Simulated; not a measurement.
Consider the ligand exchange at a B–C bond: `CB(F)CI` + NH₃ → `CB(N)F` + `CI`.

Program: an electronic-structure code. Geometries: PBE0-D4/def2-TZVP. ΔE: electronic, gas phase. CBS: MP2 limit from def2 TZ/QZ plus the TZ coupled-cluster correction, frozen cores. This one scheme is used for every species. DFT in def2-TZVPP. def2 core potentials past Kr. For I outer-core shells are correlated without core-valence functions, which leaves a few kJ/mol of doubt a bond. Each species was taken in one conformer, which may not be the lowest.

`CB(F)CI`:

Cartesian coordinates in Å:
```
C 0.686 0.468 1.138
B 0.328 -0.476 -0.050
F 1.179 -1.452 -0.372
C -0.993 -0.391 -0.888
I -0.399 1.048 -2.381
H 1.754 0.694 1.172
H 0.450 -0.057 2.073
H 0.120 1.401 1.137
H -1.852 0.054 -0.392
H -1.272 -1.288 -1.436
```

NH₃:

Z-matrix (Å, degrees):
```
N
H 1 1.013
H 1 1.013 2 107.1
H 1 1.013 2 107.1 3 -114.5
```

`CB(N)F`:

Z-matrix (Å, degrees):
```
C
B 1 1.566
H 1 1.094 2 110.2
H 1 1.091 2 113.8 3 -121.5
H 1 1.094 2 110.2 3 116.9
N 2 1.396 1 124.5 3 121.2
F 2 1.347 1 118.6 3 -58.8
H 6 1.006 2 122.4 1 -180.0
H 6 1.003 2 123.0 1 0.0
```

`CI`:

Cartesian coordinates in Å:
```
C -0.013 0.147 0.174
I 0.111 -1.224 -1.451
H 0.857 -0.009 0.804
H -0.023 1.150 -0.241
H -0.931 -0.063 0.714
```

CCSD(T)/CBS gives -25.3 kcal/mol.

(1) Another level gave -26.6 kcal/mol. Which?
A. BHLYP/def2-TZVPP
B. r2SCANh-D4/def2-TZVPP
C. LC-ωPBE/def2-TZVPP
D. MP2/def2-TZVPP

(2) What do rigid-rotor, harmonic-oscillator terms from PBE0-D4/def2-TZVP frequencies (298.15 K, 1 bar) make of the CCSD(T)/CBS value? (Best estimate.)

Largest T1 diagnostic among the species: 0.011.

Results:

(1) B. r2SCANh-D4 -26.6, MP2/def2-TZVPP -25.4, LC-ωPBE -28.1, BHLYP -29.3 kcal/mol.

(2) The calculation gave: ΔZPE = +1.3 kcal/mol, ΔH = -24.8 kcal/mol, ΔS = -1 J/(mol·K), ΔG = -24.7 kcal/mol.

The D4 term adds +1.8 kcal/mol with B3LYP and +1.0 kcal/mol with PBE0; it sums over pairs of atoms, weighted by their polarisabilities, and B3LYP, whose exchange is more repulsive, gets the larger term. At CCSD(T), def2-SVP lies −3.9 kcal/mol from the extrapolated value and def2-TZVPP −0.3 kcal/mol.

CCSD(T)/CBS has its own doubt, a few kJ/mol and more with outer-core shells, so smaller differences from it don't rank the levels.

B3LYP here is the variant with VWN-RPA as its local correlation; programs differ in this.

Wall times of runs on species here (4 to 10 atoms): LC-wPBE/def2-TZVPP single point (3 runs), 0.7 to 1.6 s each on 2 to 4 threads; PBE0-D4/def2-TZVPP single point (4 runs), 0.46 to 2.8 s each on 2 to 4 threads; r2SCANh-D4/def2-TZVPP single point (4 runs), 1.2 to 3 s each on 2 to 4 threads; CCSD(T)/def2-TZVPP single point (4 runs), 1.6 s to 1.8 min each on 2 to 4 threads, plus one NVIDIA H100 GPU for one of the runs; PBE0-D4/def2-TZVP relaxation (4 runs), 2.4 to 23 s each on 2 to 4 threads; PBE0-D4/def2-TZVP vibrational analysis (4 runs), 7.5 to 92 s each on 2 to 4 threads. They ran on various AMD EPYC, Arm Neoverse and Intel Xeon processors. The hosts and some GPUs were shared, and the program was a development build.
